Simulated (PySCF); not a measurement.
CH6AlFO3, neutral, multiplicity 1. Atoms are numbered in the order given.

```xyz
12

Al    -0.0941     0.5610    -0.2618
F      1.1922     1.6195    -0.4515
O     -1.0489     0.7846     1.1469
H     -1.0684     1.6107     1.6298
O     -0.7712    -0.1024    -1.7069
H     -0.9504     0.3863    -2.5095
C      0.2737    -1.9380     1.3025
O      0.5718    -1.2148     0.1095
H     -0.7470    -2.3443     1.2668
H      0.3285    -1.2202     2.1278
H      1.0074    -2.7447     1.4382
H      0.2677    -1.6679    -0.6963
```

Coordinates come from a PBE0-D3(BJ)/def2-SVP optimisation. One conformer was computed; it need not be the lowest.

All values below come from HF/pcSseg-1 in PySCF.

GIAO shieldings, no solvent; atoms listed in one row are averaged. δ = σ(ref) − σ: ¹⁹F against CFCl3 (σ = 238.5 ppm); ¹⁷O against H2O (σ = 333.0 ppm); ¹H against TMS (σ = 31.99 ppm); ¹³C against TMS (σ = 192.6 ppm), references at their B3LYP-D3(BJ)/def2-TZVP geometries, non-relativistic.

| nucleus | atoms | count | δ (ppm) |
|---|---|---|---|
| ¹⁹F | F2 | 1 | -165.6 |
| ¹⁷O | O8 | 1 | 5.6 |
| ¹⁷O | O5 | 1 | -4.3 |
| ¹⁷O | O3 | 1 | -8.6 |
| ¹H | H9, H10, H11 | 3 | 4.18 |
| ¹H | H12 | 1 | 4.10 |
| ¹H | H4, H6 | 2 | 1.10 |
| ¹³C | C7 | 1 | 53.1 |
